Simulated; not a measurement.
Values are calculated unless marked as measured or tabulated.
The radon ion Rn2+ inside a hard spherical wall (all orbitals vanish at R), configuration held at [Hg] 6p4 and not refilled when levels cross. Code: a radial shooting solver on a logarithmic mesh with Libxc functionals. Model: scalar-relativistic Kohn-Sham, PBE, spin-polarised, spherical densities, finite nucleus; open shells are filled with parallel spins first (spin-orbit coupling, left out, can overturn this in heavy ions); Fermi nuclear charge, rms radius 5.6915 fm. Eigenvalues in eV for spin up, with the zero of energy where the potential of the charges vanishes at infinity; a dash marks a level that is unbound or too diffuse for the functional's potential to be trusted. A positive occupied level is held by the wall or, in an anion where self-interaction has pushed it up, behind a barrier. The pressure on the wall is -dE/dV.

R (bohr),E (hartree),kinetic (hartree),e(5p),e(5d),e(6s),e(6p),"e(7s, empty)","e(6d, empty)",pressure (GPa)
free,-23546.2308,26980.625,-147.72,-66.161,-41.080,-25.618,-11.914,-11.094,0
15,-23546.2308,26980.625,-147.72,-66.161,-41.080,-25.618,-11.914,-11.094,< 0.0001
12,-23546.2308,26980.625,-147.72,-66.161,-41.080,-25.618,-11.913,-11.093,< 0.0001
10,-23546.2308,26980.625,-147.72,-66.161,-41.080,-25.618,-11.902,-11.089,< 0.0001
7,-23546.2305,26980.630,-147.70,-66.144,-41.066,-25.604,-11.356,-10.875,0.0398
5,-23546.2023,26980.894,-147.07,-65.538,-40.585,-25.043,-6.357,-8.686,5.52
3,-23544.5547,26989.795,-136.27,-55.452,-30.327,-10.422,49.702,18.882,913
2.5,-23541.2622,27004.643,-125.08,-44.924,-15.083,10.824,111.29,51.345,4220
2,-23529.6392,27051.891,-100.17,-19.411,31.418,71.456,257.46,131.92,25000
1.5,-23478.8098,27230.940,-32.146,60.063,203.50,275.45,671.12,368.19,215000

Time and hardware: 10 timed runs behind this took 0.36 to 0.41 s of wall time each (median 0.39 s), on one thread (processor not recorded).
